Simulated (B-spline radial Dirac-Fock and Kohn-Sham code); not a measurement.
**Photoelectron lines of Cf⁵⁺ at 4000 eV**

System: californium as Cf⁵⁺, [Rn] 5f7.

Method: the independent-particle Dirac-Slater model, thresholds from Dirac-Fock. Computed with a radial finite-basis atomic code. The asymmetry parameter β is from the dipole term alone. Kinetic energies are from the vacuum level. Open shells are spread statistically over j, without multiplet splitting.

The last column is dσ/dΩ = σ/(4π) · [1 + β P₂(cos θ)] at θ = 90° from the polarisation vector of linearly polarised light.

```
subshell  electrons  binding (eV)  kinetic (eV)  σ (kb)     β  dσ/dΩ (kb/sr)
      4s          2        1897.9        2102.1    7.95  1.60          0.127
   4p1/2          2        1706.9        2293.1    9.59  1.53          0.178
   4p3/2          4        1373.7        2626.3    27.7  1.49          0.568
   4d3/2          4        1072.8        2927.2    33.0  1.28          0.947
   4d5/2          6        1013.0        2987.0       ?     ?              ?
   4f5/2          6         614.9        3385.1    21.1  1.08          0.773
   4f7/2          8         599.0        3401.0    26.0  1.06          0.978
      5s          2         497.5        3502.5    2.47  1.65         0.0341
   5p1/2          2         417.8        3582.2    2.83  1.68         0.0362
   5p3/2          4         334.0        3666.0    7.28  1.60          0.115
   5d3/2          4         214.2        3785.8    6.87  1.39          0.166
   5d5/2          6         201.4        3798.6    9.31  1.42          0.214
   5f5/2          3         73.50        3926.5    1.36  1.10         0.0488
   5f7/2          4         71.60        3928.4    1.66  1.07         0.0616
      6s          2         126.6        3873.4   0.572  1.66        0.00763
   6p1/2          2         98.89        3901.1   0.589  1.70        0.00699
   6p3/2          4         82.25        3917.7    1.42  1.63         0.0211
```

Problem. What are σ and β for 4d5/2?

Solution. σ = 45.4 kb, the largest of all subshells and 22 % of the total, and β = 1.36, which gives dσ/dΩ = 1.16 kb/sr.
